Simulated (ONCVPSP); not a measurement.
How hard is this thorium ONCV potential?

```json
{"Element": "thorium", "Generator": "ONCVPSP 4.0.1", "Type": "optimised norm-conserving Vanderbilt (ONCV)", "Functional": "PBE", "Relativity": "scalar-relativistic", "Frozen core": "[Xe] 4f14 5d10", "Valence charge": "12", "Reference configuration": "6s2 6p6 6d2 7s2", "Partial waves": "6s+7s: rc 2.35 bohr, ncon 4, nbas 8, qcut 5.8 1/bohr, 2 projectors; 6p: rc 2.50 bohr, ncon 4, nbas 7, qcut 5.2 1/bohr, 2 projectors, debl 0.8 Ha; 6d: rc 4.00 bohr, ncon 5, nbas 9, qcut 3.1 1/bohr, 1 projector; f scattering state at 0.05 Ha: rc 3.30 bohr, ncon 4, nbas 8, qcut 3.2 1/bohr, 2 projectors, debl 0.6 Ha", "Local potential": "polynomial inside 1.75 bohr (lpopt 4, dvloc0 1 Ha)", "Core correction": "Teter function, fcfact 3.75, rcfact 1.45"}
```

In the p channel the program set the typed energies aside and used -0.857, 0.250 Ha. In the f channel the program set the typed energies aside and used -0.140, 0.460 Ha.

**Question.** For each optimised wave give the share of its norm inside rc, the residual kinetic energy above qcut (Ha) and the cutoffs (Ha) for errors of 10, 1, 0.1 and 0.01 mHa per electron.

**Answer.**

```
         wave  norm inside rc  residual KE  10 mHa  1 mHa  0.1 mHa  0.01 mHa
           6s           0.941      2.7e-07     8.5   11.0     13.0      14.6
           7s           0.073      4.1e-07     7.2   10.3     12.7      14.6
           6p           0.853      4.2e-06     5.6    9.2     11.2      13.3
p projector 2           0.142      1.4e-05     4.4    9.7     11.9      14.6
           6d           0.785      8.5e-05     2.9    3.8      5.2      14.2
f projector 1           0.961      1.0e-01    20.8   25.6     34.0      52.5
f projector 2           0.125      6.8e-02     7.5   25.0     30.7      35.2
```

The occupied waves need 11 Ha and 13 Ha for 1 and 0.1 mHa.

The ONCVPSP run behind this took 5.7 s on one thread (processor not recorded).
